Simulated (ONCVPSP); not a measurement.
# What one change does to a pseudopotential (polonium, ONCV)

Po (Z = 84), optimised norm-conserving Vanderbilt (ONCV), made with ONCVPSP 4.0.1 (PBEsol, fully relativistic). Core [Kr] 4d10 4f14, reference 5s2 5p6 5d10 6s2 6p4. Waves: 5s+6s: rc 1.55 bohr, ncon 4, nbas 7, qcut 6.8 1/bohr, 3 projectors, debl 1.1 Ha; 5p+6p: rc 1.55 bohr, ncon 4, nbas 7, qcut 8.8 1/bohr, 2 projectors; 5d: rc 1.75 bohr, ncon 3, nbas 8, qcut 7 1/bohr, 2 projectors, debl 3.1 Ha; f scattering state at 0.07 Ha: rc 1.35 bohr, ncon 3, nbas 7, qcut 8 1/bohr, 3 projectors, debl 1.8 Ha. Local part: polynomial inside 1.20 bohr (lpopt 5, dvloc0 3 Ha). Core correction: none.

Open shells are filled in proportion to 2j + 1.

Change: s: debl 4.7.

Cutoffs: the cutoffs (Ha) at which the residual kinetic energy of the hardest occupied pseudo-wave falls to 1 and 0.1 mHa per electron; they do not see the model core or the augmentation charge, which bear on the density cutoff. Errors are all-electron minus pseudo energies relative to the spin-unpolarised reference configuration.

Predict the effect on cutoff, ghosts and configuration errors.

The potential gets neither clearly harder nor softer (25 Ha and 61 Ha → 25 Ha and 61 Ha); the bound ghosts move from f, s to f; the errors of the 4 common tests hardly move.

| quantity | base | changed |
| --- | --- | --- |
| cutoff, loose | 25 Ha | 25 Ha |
| cutoff, tight | 61 Ha | 61 Ha |
| bound ghosts | s, f7/2, f5/2 | f7/2, f5/2 |
| GHOST(+) flags under 300 eV | none | none |
| error for 5s2 5p6 5d10 6s2 6p3, meV [ΔE 9.43 eV] | +0.3 | +0.3 |
| error for 5s2 5p6 5d10 6s2 6p2, meV [ΔE 26.68 eV] | +0.5 | +0.5 |
| error for 5s2 5p6 5d10 6s2 6p1, meV [ΔE 52.49 eV] | -0.3 | -0.2 |
| error for 5s1 5p6 5d10 6s2 6p4, meV [ΔE 179.72 eV] | -871 | -868 |
| s: phases at 1.57 bohr within 0.05 rad from the reference energy up to (Ha; the scan ends near 5) | to the end of the scan | to the end of the scan |
| p3/2: phases at 1.57 bohr within 0.05 rad from the reference energy up to (Ha; the scan ends near 5) | to the end of the scan | to the end of the scan |
| p1/2: phases at 1.57 bohr within 0.05 rad from the reference energy up to (Ha; the scan ends near 5) | to the end of the scan | to the end of the scan |
| d5/2: phases at 1.77 bohr within 0.05 rad from the reference energy up to (Ha; the scan ends near 5) | to the end of the scan | to the end of the scan |
| d3/2: phases at 1.77 bohr within 0.05 rad from the reference energy up to (Ha; the scan ends near 5) | to the end of the scan | to the end of the scan |
| f7/2: phases at 1.37 bohr within 0.05 rad from the reference energy up to (Ha; the scan ends near 5) | to the end of the scan | to the end of the scan |
| f5/2: phases at 1.37 bohr within 0.05 rad from the reference energy up to (Ha; the scan ends near 5) | to the end of the scan | to the end of the scan |

 A true bound ghost makes a file unfit for plane-wave use even where its test errors are small: the radial tests pick states by their node count and pass the ghost by.

The phases are scanned on a grid, which can step over a narrow ghost, so a range of agreement may be shorter than given.

Time and hardware: of two timed runs behind this, the shorter took 9.8 s of wall time and the longer 9.9 s, on one thread (processor not recorded).
